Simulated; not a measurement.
Ge22+, configuration [He] 2s2 2p5.5 3s0.5 (fractional occupations, a model configuration). All-electron calculation, Dirac Kohn-Sham, PBE, spin-unpolarised, spherical densities, finite nucleus; open shells fill j = l - 1/2 first; Fermi nuclear charge, rms radius 4.0742 fm. Program: a radial shooting solver on a logarithmic mesh with Libxc functionals.

Unscreened Slater integrals over Kohn-Sham orbitals (cm^-1). Large and small components are both included.

F0(3s1/2,3s1/2): 390930
F0(3s1/2,2p3/2): 511910
G1(3s1/2,2p3/2): 52923
F0(3s1/2,2p1/2): 513420
G1(3s1/2,2p1/2): 53180
F0(3s1/2,2s1/2): 501260
G0(3s1/2,2s1/2): 42604
F0(2p3/2,2p3/2): 1113800
F2(2p3/2,2p3/2): 529870
F0(2p3/2,2p1/2): 1124500
G2(2p3/2,2p1/2): 528820
F0(2p3/2,2s1/2): 1024900
G1(2p3/2,2s1/2): 584270
F0(2p1/2,2p1/2): 1135500
F0(2p1/2,2s1/2): 1032700
G1(2p1/2,2s1/2): 581090
F0(2s1/2,2s1/2): 967970

Run time: the run behind this needed 0.04 s (wall time) on one thread (processor not recorded).
